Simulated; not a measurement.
Species: neutral potassium. Configuration: [Ar] 3d1 (not the ground configuration).

Method: non-relativistic Kohn-Sham, TPSS, spin-polarised, spherical densities, point nucleus; open shells are filled with parallel spins first; meta-GGA in the generalised Kohn-Sham scheme; computed with a radial shooting solver on a logarithmic mesh with Libxc functionals.

Energy parts (eV):
total: -16322.821
kinetic: 16305.394
electron-nucleus: -38695.495
Hartree: 6976.590
exchange-correlation: -909.310

Orbitals (lengths in bohr, moments of r in powers of bohr; <r^-3> diverges for s and p1/2; r(90%) holds 90 % of the orbital's charge):
orbital,occ.,eigenvalue (eV),<r^-3>,r(90%),<r^2>,<r^4>
1s down,1,-3516.906,-,0.145,0.008915,0.0002042
1s up,1,-3516.903,-,0.145,0.008915,0.0002042
2s up,1,-354.3539,-,0.606,0.1795,0.05740
2s down,1,-354.3452,-,0.606,0.1795,0.05740
2p up,3,-282.4665,151.9,0.580,0.1529,0.04903
2p down,3,-282.4605,151.9,0.580,0.1529,0.04902
3s up,1,-37.3735,-,1.92,1.881,5.846
3s down,1,-37.3060,-,1.92,1.879,5.826
3p up,3,-20.8036,14.00,2.23,2.432,10.75
3p down,3,-20.7212,14.03,2.23,2.428,10.73
3d up,1,-0.7067,0.06095,13.3,84.64,13290

The highest occupied level is 3d up at -0.707 eV. The spin density at the nucleus is -0.03774 e/bohr^3 (1s 0.00016, 2s -0.00917, 3s -0.02873), a Fermi contact field of -1.98 T. Virial ratio -V/T = 2.00107. Summed over all electrons, <r^2> = 104.3 bohr^2, which gives a Langevin (diamagnetic) susceptibility term of -82.6 x 10^-6 cm^3/mol. The electron density at the nucleus is 4543 e/bohr^3.

Time and hardware: the run behind this took 0.35 s of wall time on one thread (processor not recorded).
